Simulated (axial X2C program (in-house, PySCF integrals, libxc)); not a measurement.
**Spin–orbit effects down a group: molecules with H, CCSD(T)**

Calculated with an axial X2C code built on PySCF integrals, spin-free (one-electron X2C) or two-component (2c: spin–orbit coupling with atomic mean-field Coulomb and Gaunt terms, which also bring small scalar terms), in Dyall basis sets with cores contracted in-house; open shells are unrestricted.

Basis sets: Fl dyall-cv3z, Ge dyall-cv3z, H dyall-v3z, Si dyall-v3z, Sn dyall-cv3z. Frozen shells (counts by l): SiH Si 2s1p, H none, 5 electrons correlated; GeH Ge 3s2p, H none, 15 electrons correlated; SnH Sn 4s3p1d, H none, 15 electrons correlated; FlH Fl 6s5p3d2f, H none, 15 electrons correlated. Coupled cluster in natural virtuals with an MP2 remainder. Where the outer core of a metal is frozen, bonds come out longer and ionisation energies lower. Frozen cores can differ along the series, which adds to the trend.

| molecule | spin-free state | Re (Å) | ωe (cm⁻¹) | De (eV) | 2c state | Re 2c (Å) | ωe 2c (cm⁻¹) | De 2c (eV) |
| --- | --- | --- | --- | --- | --- | --- | --- | --- |
| SiH | M_S = 1/2, Λ = 1 | 1.529 | 2028.9 | 3.10 | Ω = 1/2 | 1.529 | 2028.3 | 3.11 |
| GeH | M_S = 1/2, Λ = 1 | 1.586 | 1886.7 | n/a | Ω = 1/2 | 1.587 | 1883.7 | n/a |
| SnH | M_S = 1/2, Λ = 1 | 1.771 | 1713.2 | 2.66 | Ω = 1/2 | 1.773 | 1704.8 | n/a |
| FlH | M_S = 1/2, Λ = 1 | 1.944 | 1477.6 | 2.34 | Ω = 1/2 | 2.009 | 901.2 | 0.12 |

Work out the shifts from the spin-free to the two-component result.



```csv
molecule,2c state,ΔRe (Å),Δωe (cm⁻¹),ΔDe (eV)
SiH,Ω = 1/2,0.000,-0.6,0.01
GeH,Ω = 1/2,0.001,noise,n/a
SnH,Ω = 1/2,0.002,-8.4,n/a
FlH,Ω = 1/2,other state,other state,n/a
```

Shifts of one unit in the last digit are rounding. Where the truncated virtual spaces of the two runs make Δωe unreliable it is marked noise.

Each entry is the lowest single determinant of a limited PBE0 search at one distance. De goes to single-determinant-based atoms at the same level (for ions the charge split of lowest energy) and is withheld (n/a) where an atom does not fit its ground term or J level. Main or longest-lived isotopes. One determinant is a doubtful description, or other states lie close, for FlH; these need not be ground states, and all values refer to the states named. Some light 2c atoms are not at their ground J level, so De misses part of their lowering (0.04 eV or less). The lowest determinant changes configuration between the Hamiltonians for FlH, so two states are compared there.

Timing: 8 timed runs behind this (inputs of 2 atoms) needed 5 s to 2 min of wall time each (median 74 s), on one thread of Intel Xeon at 2.3 GHz. The hosts were shared with other jobs.
